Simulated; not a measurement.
The numbers below are computed, except where a source is named.
Excited configurations of Th II: one electron is placed in a higher orbital outside [Rn] 5f1 6d1. The ground configuration is [Rn] 6d1 7s2. Code: a radial shooting solver on a logarithmic mesh with Libxc functionals. Model: Dirac Kohn-Sham, LDA (Slater exchange, Perdew-Wang correlation), spin-unpolarised, spherical densities, point nucleus; open shells fill j = l - 1/2 first. Excitation = E - E(ground); binding = E(ion) - E, where the ion is the core of charge +2; n* = 2/sqrt(2 binding) in atomic units, and the quantum defect is n - n*.

\begin{tabular}{lrrrrr}
outer orbital & excitation (eV) & binding (eV) & n* & quantum defect & <r> (bohr) \\ \hline
6f5/2 & 8.599 & 3.553 & 3.914 & 2.086 & 8.584 \\
7s1/2 & 0.376 & 11.776 & 2.150 & 4.850 & 3.892 \\
7p1/2 & 3.500 & 8.653 & 2.508 & 4.492 & 4.686 \\
7d3/2 & 7.527 & 4.625 & 3.430 & 3.570 & 7.809 \\
7f5/2 & 9.765 & 2.387 & 4.775 & 2.225 & 14.83 \\
\end{tabular}

The Delta-SCF ionisation energy is 12.152 eV (NIST Atomic Spectra Database: 12.1 eV, measured). Self-interaction in the functional shifts the binding energies and quantum defects, so they are the method's values and not measured ones. Spin polarisation and multiplet splitting are left out, so open shells lie too high by an amount that depends on their filling.

Beside tabulated values, note that spin-unpolarised runs miss the spin-polarisation part of the exchange energy of open shells.

Cost: 7 timed runs behind this needed 0.23 to 0.27 s of wall time each (median 0.25 s), on one thread (processor not recorded).
